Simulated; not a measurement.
The gradient vanishes at this geometry of C4H5Si.

```xyz
10

C      0.7178    -1.3591    -0.2335
C     -0.5967    -1.3026    -0.4575
C     -1.1947     0.0454    -0.2058
C     -0.3663     1.0345     0.2097
Si     1.3640     0.3034     0.3298
H     -1.2285    -2.1316    -0.7937
H     -2.2700     0.1842    -0.3643
H     -0.7215     2.0441     0.4148
H      2.3602     0.9018    -0.6098
H      1.9357     0.2798     1.7103
```
Charge 0, spin multiplicity 2.

Question: A frequency calculation with PBE/def2-TZVP, unrestricted follows. What does it show?

Answer: Minimum. Harmonic wavenumbers (cm⁻¹): 189, 306, 467, 545, 577, 645 (the lowest ones). At this point <S²> = 0.76.
